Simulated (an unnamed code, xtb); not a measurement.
One start relaxed at several levels (xtb for GFN2-xTB, else the unnamed code in def2-TZVP; the unnamed code runs unrestricted): C3H8N (intended: SMILES [CH2]N(C)C), reference geometry (rough xTB geometry).

```xyz
12

C     -1.1665     0.5223     0.8485
N     -0.3106    -0.0345    -0.0838
C      0.4419     0.8385    -0.9439
C      0.3470    -1.2732     0.2419
H     -1.3582    -0.0022     1.7610
H     -1.4218     1.5550     0.7498
H      1.3680     1.1987    -0.4719
H     -0.1659     1.7003    -1.2086
H      0.7153     0.3065    -1.8562
H     -0.3241    -1.8987     0.8279
H      0.6020    -1.7973    -0.6816
H      1.2728    -1.1153     0.8169
```
Charge 0, spin multiplicity 2.

Bonds are judged by distance (1.2 times the sum of covalent radii, 1.32 for bridging hydrogen, 1.5 where pieces are held stiffly; atoms across a flat four-ring of two O, N, S or halogen bridges, and doubly bridged s-block atoms, are not joined).

The multiplicity alone is fixed; the levels may sit in different spatial states.

```json
[
 {"level": "GFN2-xTB", "first stationary point": "minimum", "lowering from it (kcal/mol)": "0.0", "final structure": "same bonds", "point group": "Cs", "C–N bonds (Å)": "1.387 to 1.440", "C–H bonds (Å)": "1.074 to 1.099", "lowest mode (cm⁻¹)": "164", "rough cost (core-s, shared machine)": "-"},
 {"level": "PBE0-D3(BJ)", "first stationary point": "minimum", "lowering from it (kcal/mol)": "0.0", "final structure": "same bonds", "point group": "Cs", "C–N bonds (Å)": "1.374 to 1.439", "C–H bonds (Å)": "1.082 to 1.101", "lowest mode (cm⁻¹)": "207", "rough cost (core-s, shared machine)": "700"}
]
```

GFN2-xTB: This xTB method has no spin polarisation; the multiplicity only sets the occupations.
PBE0-D3(BJ): At the end point <S²> = 0.75.
